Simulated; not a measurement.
Reaction (formal exchange of groups at the Se–Si bond): `[SeH][Si]([SeH])([SeH])[SeH]` + `C=CCN` → `C=CC(N)[SeH]` + `[SeH][SiH]([SeH])[SeH]`

Program: an electronic-structure code. Geometries: PBE0-D4/def2-TZVP. ΔE: electronic, gas phase. CCSD(T)/CBS adds triple-zeta CCSD(T) − MP2 to the extrapolated MP2 energy (def2 sets, frozen cores). For Se outer-core shells are correlated without core-valence functions, which leaves a few kJ/mol of doubt a bond. Scalar relativity is left out up to krypton. Each species was taken in one conformer, which may not be the lowest.

`[SeH][Si]([SeH])([SeH])[SeH]`:

Z-matrix (Å, degrees):
```
Si
Se 1 2.275
Se 1 2.274 2 115.5
Se 1 2.275 2 101.8 3 -115.5
Se 1 2.274 2 107.0 3 123.0
H 2 1.469 1 92.5 3 -39.5
H 3 1.471 1 93.1 2 79.2
H 4 1.469 1 92.5 2 -154.9
H 5 1.471 1 93.1 2 -168.4
```

`C=CCN`:

Z-matrix (Å, degrees):
```
C
C 1 1.493
N 1 1.460 2 110.9
H 1 1.104 2 108.2 3 -124.6
H 1 1.094 2 109.2 3 119.5
C 2 1.324 1 125.0 3 -124.3
H 2 1.090 1 115.8 3 56.6
H 3 1.013 1 110.2 2 -176.0
H 3 1.013 1 110.1 2 -58.7
H 6 1.084 2 121.7 1 -178.7
H 6 1.086 2 121.3 1 1.3
```

`C=CC(N)[SeH]`:

Cartesian coordinates in Å:
```
C -1.731 -0.363 -0.917
C -0.566 -0.601 -0.331
C 0.395 0.459 0.071
N 0.748 0.315 1.463
Se 2.042 0.365 -1.016
H -2.050 0.647 -1.153
H -2.401 -1.168 -1.193
H -0.259 -1.617 -0.092
H -0.008 1.443 -0.210
H -0.076 0.409 2.046
H 1.429 1.010 1.740
H 2.478 -0.899 -0.408
```

`[SeH][SiH]([SeH])[SeH]`:

Z-matrix (Å, degrees):
```
Si
Se 1 2.273
Se 1 2.272 2 106.2
Se 1 2.270 2 115.4 3 -119.5
H 1 1.482 2 110.6 3 123.0
H 2 1.471 1 92.8 3 -171.0
H 3 1.471 1 93.2 2 49.4
H 4 1.469 1 92.5 2 52.2
```

```tsv
level	ΔE (eV)
HF/def2-TZVPP	0.94
HF/CBS(def2)	0.93
```

(1) What does CCSD(T)/CBS give? (Estimate.)

Largest T1 diagnostic among the species: 0.010.

Answers

(1) The program gave: +0.98 eV. The listed levels differ from it by -0.04, -0.05 eV.

The D4 term adds +0.06 eV with B3LYP and +0.03 eV with PBE0; it sums over pairs of atoms, weighted by their polarisabilities, and B3LYP, whose exchange is more repulsive, gets the larger term. From PBE to PBE0 (25 % exact exchange), in def2-TZVPP and without D4, ΔE moves by +0.03 eV.

B3LYP here is the variant with VWN-RPA as its local correlation; programs differ in this.

CCSD(T)/CBS has its own doubt, a few kJ/mol and more with outer-core shells, so smaller differences from it don't rank the levels.

Wall times of runs on species here (8 to 12 atoms): PBE0-D4/def2-TZVPP single point (4 runs), 1.4 to 8 s each on 2 to 4 threads, plus one NVIDIA H100 GPU for one of the runs; PBE0-D4/def2-TZVP relaxation (4 runs), 14 to 42 s each on 2 to 4 threads, plus one NVIDIA H100 GPU for 2 of the runs; CCSD(T)/def2-TZVPP single point (4 runs), 11 s to 1.8 min each on 2 to 4 threads, plus one NVIDIA H100 GPU for 2 of the runs; PBE0-D4/def2-TZVP vibrational analysis (2 runs), 86 to 93 s each on 2 threads, plus one NVIDIA H100 GPU for one of the runs. They ran on AMD EPYC 7R13 or AMD EPYC 9B45 (where recorded). Some hosts and some GPUs were shared, and the program was a development build.
